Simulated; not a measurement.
Computed with an electronic-structure code on PBE0-D4/def2-TZVP structures; ΔE is electronic, products minus reactants. CBS: MP2 limit from def2 TZ/QZ plus the TZ coupled-cluster correction, frozen cores. This one scheme is used for every species. Functionals use def2-TZVPP. For Ge outer-core shells are correlated without core-valence functions, which leaves a few kJ/mol of doubt a bond. Scalar relativity is left out up to krypton. One conformer a species, not always the lowest.

`CB[SiH](O)Cl` + `[NH2][GeH2][OH]` → `[OH][GeH2][NH][SiH](O)Cl` + `BC`  (cleavage of the Si–B bond)

Task: Is it downhill or uphill in electronic energy at CCSD(T)/CBS, and by how much? (An estimate is asked.)

Result: The calculation gave: Downhill: ΔE = -1.23 eV.

Task: What do these levels give: ωB97M-V, r2SCAN, MP2/def2-TZVPP, SCS-MP2/def2-TZVPP, HF/CBS(def2), MP2/CBS(def2)? (Best estimate.)

Result: Computed: ωB97M-V -1.26, r2SCAN -1.17, MP2/def2-TZVPP -1.32, SCS-MP2/def2-TZVPP -1.29, HF/CBS(def2) -1.29, MP2/CBS(def2) -1.31 eV.

Largest T1 diagnostic among the species: 0.011.

The D4 term adds −0.08 eV with B3LYP and −0.04 eV with PBE0; it sums over pairs of atoms, weighted by their polarisabilities, and B3LYP, whose exchange is more repulsive, gets the larger term. From PBE to PBE0 (25 % exact exchange), in def2-TZVPP and without D4, ΔE moves by −0.09 eV.

B3LYP here is the variant with VWN-RPA as its local correlation; programs differ in this.

Wall-clock times of runs on species here (7 to 12 atoms): PBE0-D4/def2-TZVPP single point (4 runs), 1.3 to 3.6 s each on 2 to 4 threads, plus one NVIDIA H100 GPU for one of the runs; PBE0-D4/def2-TZVP vibrational analysis (2 runs), 38 to 89 s each on 2 threads. They ran on AMD EPYC 7R13 or Arm Neoverse V1 (where recorded). Some hosts and some GPUs were shared with other jobs. The program was a development build.
